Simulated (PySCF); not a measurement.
A PySCF script (with the pyscf-properties extension) for the NMR shieldings of `CCC(=S)[Se][GeH3]`, C₃H₈GeSSe, on a GFN2-xTB geometry:

```python
import basis_set_exchange as bse
import numpy as np
from pyscf import gto, dft
from pyscf.prop import nmr

atoms = """
C    -2.333947   -0.016848   -0.044696
C    -1.281373   -0.920710    0.602700
C     0.081350   -0.539249    0.129048
S     0.827333   -1.318230   -1.093019
Se    0.865547    0.955392    0.994133
Ge    2.797146    0.965628   -0.333347
H    -2.310091   -0.127508   -1.126090
H    -2.139138    1.025313    0.205838
H    -3.323694   -0.284178    0.315097
H    -1.336751   -0.813361    1.690467
H    -1.476093   -1.959754    0.331966
H     3.606281    2.125916    0.180282
H     3.572927   -0.297048   -0.142016
H     2.449824    1.204166   -1.767374
"""
names = dict.fromkeys(["C", "S", "Se", "Ge", "H"], "pcSseg-1")
basis = {el: gto.basis.parse(bse.get_basis(n, elements=[el], fmt="nwchem")) for el, n in names.items()}
mol = gto.M(atom=atoms, basis=basis, charge=0, verbose=0)
mf = dft.RKS(mol, xc="PBE0")
mf.grids.level = 2
mf.grids.alignment = dft.numint.BLKSIZE   # the property module wants whole blocks of grid points
mf.conv_tol = 1e-9
mf.kernel()

calc = nmr.RKS(mf)   # GIAO
C = mf.mo_coeff
Co = C[:, mf.mo_occ > 0]
resp = mf.gen_response(singlet=True, hermi=2)
def vind(x):   # induced exchange potential for any number of trial vectors
    d = np.einsum("pi,xij,qj->xpq", C, 2 * x.reshape(-1, C.shape[1], Co.shape[1]), Co, optimize=True)
    return np.einsum("xpq,pi,qj->xij", resp(d - d.transpose(0, 2, 1)), C, Co, optimize=True).ravel()
mo1, _ = nmr.rhf.solve_mo1(calc, with_cphf=vind)
sigma = calc.kernel(mo1)
for i, s in enumerate(sigma):   # ppm
    w = np.linalg.eigvalsh((s + s.T) / 2)
    print("%2d %-2s iso %8.1f  s11 %8.1f  s22 %8.1f  s33 %8.1f" % (i, mol.atom_pure_symbol(i), w.mean(), *w))
```

Problem. Give the expected output.

Solution. 
```
 0 C  iso    164.0  s11    152.5  s22    155.0  s33    184.4
 1 C  iso    131.8  s11    108.2  s22    116.7  s33    170.6
 2 C  iso    -93.7  s11   -244.1  s22   -156.2  s33    119.2
 3 S  iso   -391.1  s11  -1329.9  s22   -297.5  s33    454.0
 4 Se iso   1152.8  s11    149.6  s22   1017.6  s33   2291.2
 5 Ge iso   1540.3  s11   1402.5  s22   1584.1  s33   1634.4
 6 H  iso     30.3  s11     26.5  s22     28.9  s33     35.4
 7 H  iso     30.0  s11     25.1  s22     31.2  s33     33.6
 8 H  iso     30.2  s11     26.4  s22     26.7  s33     37.5
 9 H  iso     28.1  s11     24.4  s22     28.8  s33     31.1
10 H  iso     28.2  s11     24.4  s22     27.9  s33     32.4
11 H  iso     27.2  s11     20.4  s22     21.5  s33     39.8
12 H  iso     27.2  s11     20.3  s22     22.1  s33     39.4
13 H  iso     27.3  s11     20.3  s22     22.4  s33     39.2
```

These numbers come from an equivalent density-fitted implementation of the same equations, which agrees with the script to about 0.01 ppm for H and up to a few tenths of a ppm for heavy atoms, so last digits may differ.

Relativistic effects, spin–orbit coupling among them, are left out; they matter for Ge, Se and for the light atoms bonded to it.

Size and cost of the density-fitted run: 197 basis functions, 73 s wall time on 1 thread of an Arm Neoverse V1, shared host; peak memory 0.88 GiB.
